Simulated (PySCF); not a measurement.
# Heavy-atom effects in `[H][Pt-](<-[C-]#[O+])(<-[C-]#[O+])<-[C-]#[O+]`, [C$_{3}$HO$_{3}$Pt]-

Bonds: Pt1-C3 1.928 Å, Pt1-C5 1.927 Å, Pt1-C7 1.926 Å, C3-O4 1.158 Å, C5-O6 1.158 Å, C7-O8 1.158 Å. Pt1 carries H2.

Total charge -1.

Calculated values (PySCF integrals, density fitting): GIAO shieldings, PBE0/pcJ-1 (dyall-v2z on Pt), no solvent, finite nuclei, structure from PBE0-D3(BJ)/def2-SVP.

Equivalent atoms are averaged.

Isotropic shieldings, Schrödinger Hamiltonian:
```csv
atoms,σ (ppm)
Pt1,4196
O4/O6/O8,-97.4
C3/C5/C7,-43.9
H2,33.12
```

Q: How do these values change with scalar relativity and with spin–orbit coupling?

A: 
```tsv
atoms	place against the nearest atom past Zn	scalar change	spin change	σ, full (ppm)
Pt1	itself	+143	+4668	9007
O4/O6/O8	2 bonds away	+28.2	+2.7	-66.5
C3/C5/C7	bonded	+6.7	+30.7	-6.4
H2	bonded	+0.33	+13.32	46.77
```

Scalar change: spin-free X2C less non-relativistic. Spin change: spin–orbit X2C less spin-free X2C; at a heavy nucleus it also holds the spin-dependent field terms, which shield all compounds of the element alike (a few ppm at F already). Among H and C the largest spin change is at C3/C5/C7 (bonded): shielded by 30.7 ppm, so its chemical shift falls against a spin-free estimate.

Q: How much does spin–orbit coupling lower the total energy, and what happens to the HOMO–LUMO gap?

A: With screened-nuclear spin–orbit coupling the energy falls by 471.6 eV, nearly all of it in the cores of the heavy atoms; the gap goes from 4.82 to 4.81 eV.

Time and hardware: 3 timed runs behind this (PBE0/pcJ-1 Pt:dyall-v2z NMR shielding; inputs of 8 atoms) took 2.9 to 10 min of wall time each, on one thread of Intel Xeon Platinum 8488C. The hosts were shared with other jobs, which can slow a run.
